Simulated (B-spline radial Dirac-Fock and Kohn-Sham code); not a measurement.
**How core holes in Tc⁵⁺ decay**

System: technetium as Tc⁵⁺ in the configuration 1s2 2s2 2p6 3s2 3p6 3d10 4s2 4p6 4d2, inside a Watson sphere of charge -5 and radius 2.4 Å (a model of the Madelung potential; inside it an electron's potential energy is raised by 30.0 eV).

Model: a relativistic independent-particle model: LDA orbitals of the hole state, radiative multipoles to third order, Auger rates from the Coulomb interaction with a continuum orbital, Dirac-Fock energies. Program: a radial finite-basis atomic code.

Partial widths are in eV. Coster-Kronig decay leaves a hole in the same principal shell; its rates are the weakest part of the model, often 1.5 to 2.5 times too large and more for N holes. Holes without an open Auger channel, or with an unreliable SCF state, are not listed.

```tsv
hole	radiative	Auger	Coster-Kronig	total	fluorescence yield	lifetime (fs)
K (1s)	3.75	1.06	0	4.81	0.779	0.137
L1 (2s)	0.0501	1.06	5.32	6.43	0.00780	0.102
L2 (2p1/2)	0.0744	1.58	0.206	1.86	0.0401	0.355
L3 (2p3/2)	0.0720	1.70	0	1.78	0.0405	0.370
M1 (3s)	0.000943	0.180	5.08	5.26	0.000179	0.125
M2 (3p1/2)	0.000734	0.207	3.02	3.23	0.000227	0.204
M3 (3p3/2)	0.000652	0.213	3.33	3.54	0.000184	0.186
M4 (3d3/2)	5.46e-05	0.0925	0	0.0925	0.000591	7.11
M5 (3d5/2)	5.02e-05	0.0973	0	0.0973	0.000516	6.76
N1 (4s)	3.28e-05	0	0.0324	0.0324	0.00101	20.3
```

Values without a named source are computed, but for edge energies of neutral atoms, which are taken from tables.
